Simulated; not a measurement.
Species: Po V. Configuration: [Hg].

All-electron calculation, scalar-relativistic Kohn-Sham, PBE, spin-unpolarised, spherical densities, point nucleus. Program: a radial shooting solver on a logarithmic mesh with Libxc functionals.

Energy parts (eV):
| part | energy |
|---|---|
| total | -603808.24 |
| kinetic | 687722.41 |
| electron-nucleus | -1508250.86 |
| Hartree | 227648.49 |
| exchange-correlation | -10928.28 |

Orbitals (lengths in bohr, moments of r in powers of bohr; r(90%) holds 90 % of the orbital's charge):
[
 {"orbital": "1s", "occ.": "2", "eigenvalue (eV)": "-93332.01", "<r^4>": "3.128e-07", "r(90%)": "0.0285", "<r>": "0.01553", "<1/r>": "105.4"},
 {"orbital": "2s", "occ.": "2", "eigenvalue (eV)": "-16878.15", "<r^4>": "0.00004470", "r(90%)": "0.102", "<r>": "0.06536", "<1/r>": "24.76"},
 {"orbital": "2p", "occ.": "6", "eigenvalue (eV)": "-14398.37", "<r^4>": "0.00003777", "r(90%)": "0.0974", "<r>": "0.05968", "<1/r>": "21.54"},
 {"orbital": "3s", "occ.": "2", "eigenvalue (eV)": "-4127.418", "<r^4>": "0.001597", "r(90%)": "0.247", "<r>": "0.1687", "<1/r>": "9.170"},
 {"orbital": "3p", "occ.": "6", "eigenvalue (eV)": "-3421.701", "<r^4>": "0.001805", "r(90%)": "0.256", "<r>": "0.1711", "<1/r>": "8.241"},
 {"orbital": "3d", "occ.": "10", "eigenvalue (eV)": "-2725.205", "<r^4>": "0.001386", "r(90%)": "0.240", "<r>": "0.1551", "<1/r>": "7.718"},
 {"orbital": "4s", "occ.": "2", "eigenvalue (eV)": "-991.3849", "<r^4>": "0.03427", "r(90%)": "0.530", "<r>": "0.3700", "<1/r>": "3.961"},
 {"orbital": "4p", "occ.": "6", "eigenvalue (eV)": "-760.2802", "<r^4>": "0.04631", "r(90%)": "0.572", "<r>": "0.3954", "<1/r>": "3.546"},
 {"orbital": "4d", "occ.": "10", "eigenvalue (eV)": "-499.9023", "<r^4>": "0.06124", "r(90%)": "0.615", "<r>": "0.4142", "<1/r>": "3.193"},
 {"orbital": "4f", "occ.": "14", "eigenvalue (eV)": "-214.0870", "<r^4>": "0.09127", "r(90%)": "0.676", "<r>": "0.4289", "<1/r>": "2.815"},
 {"orbital": "5s", "occ.": "2", "eigenvalue (eV)": "-212.6282", "<r^4>": "0.7645", "r(90%)": "1.15", "<r>": "0.8088", "<1/r>": "1.694"},
 {"orbital": "5p", "occ.": "6", "eigenvalue (eV)": "-146.8362", "<r^4>": "1.325", "r(90%)": "1.32", "<r>": "0.9194", "<1/r>": "1.455"},
 {"orbital": "5d", "occ.": "10", "eigenvalue (eV)": "-73.4771", "<r^4>": "3.719", "r(90%)": "1.71", "<r>": "1.156", "<1/r>": "1.131"},
 {"orbital": "6s", "occ.": "2", "eigenvalue (eV)": "-53.8532", "<r^4>": "22.21", "r(90%)": "2.67", "<r>": "1.883", "<1/r>": "0.6850"}
]

The highest occupied level is 6s at -53.853 eV. The density falls to 0.001 e/bohr^3 at r = 3.28 bohr. Summed over all electrons, <r^2> = 37.36 bohr^2, which gives a Langevin (diamagnetic) susceptibility term of -29.6 x 10^-6 cm^3/mol.

Run time: the calculation behind this took 0.16 s (wall time) on one thread (processor not recorded).
